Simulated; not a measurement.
Reactions of `CCO[Si](C)(F)Cl`.

Calculated with an electronic-structure code (gas phase, PBE0-D4/def2-TZVP geometries, no zero-point term in ΔE). CCSD(T)/CBS adds triple-zeta CCSD(T) − MP2 to the extrapolated MP2 energy (def2 sets, frozen cores). This one scheme is used for every species. Functionals use def2-TZVPP. For Br, Se outer-core shells are correlated without core-valence functions, which leaves a few kJ/mol of doubt a bond. Scalar relativity is left out up to krypton. One conformer a species, not always the lowest.

```
                                                    reaction  CCSD(T)/CBS(def2) (kJ/mol)
    `CCO[Si](C)(F)Cl` + H₂Se → `C[Si](F)(Cl)[SeH]` + ethanol                          59
          `CCO[Si](C)(F)Cl` + `BN` → `CCO[SiH](C)F` + `NBCl`                           ?
              `CCO[Si](C)(F)Cl` → `C[Si](O)(F)Cl` + ethylene                          66
         `CCO[Si](C)(F)Cl` + H₂S → `C[Si](F)(S)Cl` + ethanol                          62
            `CCO[Si](C)(F)Cl` + H–F → `CCO[Si](C)(F)F` + HCl                         -48
        `CCO[Si](C)(F)Cl` + HBr → `C[Si](F)(Cl)Br` + ethanol                          26
               `CCO[Si](C)(F)Cl` + H₂ → `CCO[SiH](C)F` + HCl                          98
`CCO[Si](C)(F)Cl` + `CC[SiH]` → `CC[Si]CC` + `C[Si](O)(F)Cl`                           ?
```

Task: Fill in the missing values. (Estimate.)

Result: the program gave: `CCO[Si](C)(F)Cl` + `BN` → `CCO[SiH](C)F` + `NBCl`: +29.0 kJ/mol; `CCO[Si](C)(F)Cl` + `CC[SiH]` → `CC[Si]CC` + `C[Si](O)(F)Cl`: -71.9 kJ/mol.

Largest T1 diagnostic: 0.012, for `BN`.

Wall-clock times of runs on species here (2 to 15 atoms): PBE0-D4/def2-TZVPP single point (19 runs), 0.05 to 7.5 s each on 2 to 4 threads, plus one NVIDIA H100 GPU for 3 of the runs; PBE0-D4/def2-TZVP vibrational analysis (16 runs), 0.15 s to 5.4 min each on 2 to 4 threads. They ran on AMD EPYC 7R13 or Arm Neoverse N1 (where recorded). Some hosts and some GPUs were shared, and the program was a development build.
